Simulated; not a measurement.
W2+, 72 electrons, occupied as [Xe] 4f14 5d4.

Method: scalar-relativistic Kohn-Sham, OLYP, spin-polarised, spherical densities, point nucleus; open shells are filled with parallel spins first (spin-orbit coupling, left out, can overturn this in heavy ions); computed with a radial shooting solver on a logarithmic mesh with Libxc functionals.

Energy parts (eV):
total: -439397.03
kinetic: 484233.19
electron-nucleus: -1085345.18
Hartree: 170653.59
exchange-correlation: -8938.63

Orbitals (lengths in bohr, moments of r in powers of bohr; r(max) is where P^2 peaks):
orbital,occ.,eigenvalue (eV),<r^4>,<1/r>,r(max)
1s up,1,-69507.62,5.815e-07,87.11,0.01145
1s down,1,-69507.63,5.815e-07,87.11,0.01145
2s up,1,-12016.51,0.00008745,20.37,0.06567
2s down,1,-12016.31,0.00008745,20.37,0.06567
2p up,3,-10511.35,0.00006870,18.45,0.05389
2p down,3,-10511.20,0.00006870,18.45,0.05389
3s up,1,-2780.567,0.003214,7.542,0.1852
3s down,1,-2780.507,0.003214,7.542,0.1852
3p up,3,-2334.903,0.003459,6.962,0.1834
3p down,3,-2334.835,0.003459,6.962,0.1834
3d up,5,-1823.218,0.002670,6.580,0.1493
3d down,5,-1823.088,0.002670,6.580,0.1493
4s up,1,-586.3112,0.07539,3.206,0.4204
4s down,1,-586.1631,0.07540,3.206,0.4205
4p up,3,-440.0868,0.1006,2.913,0.4410
4p down,3,-439.9557,0.1005,2.912,0.4411
4d up,5,-254.9889,0.1479,2.592,0.4519
4d down,5,-254.8343,0.1474,2.592,0.4519
4f up,7,-49.6982,0.5205,2.085,0.4280
4f down,7,-49.3270,0.4883,2.094,0.4278
5s up,1,-95.8139,2.442,1.248,0.9641
5s down,1,-94.1108,2.352,1.261,0.9597
5p up,3,-60.1836,4.813,1.048,1.095
5p down,3,-57.8040,4.691,1.062,1.086
5d up,4,-20.8395,28.04,0.6984,1.474
5d down,0,-18.2359,37.23,0.6717,1.458

The highest occupied level is 5d up at -20.840 eV. Summed over all electrons, <r^2> = 41.31 bohr^2, which gives a Langevin (diamagnetic) susceptibility term of -32.7 x 10^-6 cm^3/mol.

The calculation behind this took 0.43 s of wall time on one thread (processor not recorded).
